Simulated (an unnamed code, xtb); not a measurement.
Relaxing a trial structure of Cl2FH3NOSi+

The starting geometry of this gas-phase singlet has its atoms placed at random.

```yaml
atoms:
  - { symbol: Cl, position_ang: [1.5525, 1.7216, -0.2822] }
  - { symbol: Cl, position_ang: [1.7201, -0.9059, 0.2581] }
  - { symbol: F, position_ang: [-2.1367, -0.0103, -0.1175] }
  - { symbol: N, position_ang: [-1.2697, 1.3133, 0.4580] }
  - { symbol: O, position_ang: [-1.3506, 0.8282, -1.3033] }
  - { symbol: Si, position_ang: [-0.5427, -1.6333, 1.1956] }
  - { symbol: H, position_ang: [-0.2483, 0.9768, -1.8948] }
  - { symbol: H, position_ang: [-1.8997, -0.7134, 0.0510] }
  - { symbol: H, position_ang: [-0.1953, -1.7014, -0.2563] }
```

Task: One run relaxed it with r2SCAN-D4/def2-SVP. What is a likely outcome?

Result: It loosens into ClFH2NOSi + ClH, which stay close as a complex (formulas without charges). Contacts that open: F3–H8 (0.76 → 2.72 Å). Contacts that close: Cl1–H8 (4.24 → 1.30 Å), Cl2–Si6 (2.56 → 2.01 Å), F3–Si6 (2.63 → 1.60 Å), N4–O5 (1.83 → 1.27 Å), N4–Si6 (3.12 → 1.88 Å), O5–H7 (1.26 → 0.99 Å).

The energy falls by 19.11 eV over 62 steps:

| step | E − E(last) (eV) |
| --- | --- |
| 1 | 19.112 |
| 8 | 5.162 |
| 15 | 4.181 |
| 21 | 2.305 |
| 28 | 1.246 |
| 35 | 0.975 |
| 42 | 0.958 |
| 48 | 0.810 |
| 55 | 0.017 |
| 62 | 0.000 |

Final geometry (Å):

```
atom    x (Å)    y (Å)    z (Å)
  Cl  -1.4320   1.3966   1.2621
  Cl   1.1254  -2.0471  -1.2777
   F  -1.7129  -1.3488  -0.4542
   N   0.2319   0.6203  -0.3795
   O  -0.1452   1.0031  -1.5252
  Si  -0.1806  -1.1766  -0.0208
   H   0.2361   1.9005  -1.7066
   H  -2.5521   0.9153   0.8036
   H   0.0590  -1.3879   1.4069
```

From the same start GFN2-xTB ends elsewhere, in pieces: H2NOSi + Cl2 + FH.

From so rough a start the end depends on the optimiser's path, so another program may land elsewhere. No frequencies were run, so the end isn't proven a minimum. Run with the unnamed code, 110 s on 2 threads of Intel(R) Xeon(R) 6975P-C (Granite Rapids), on a shared host.
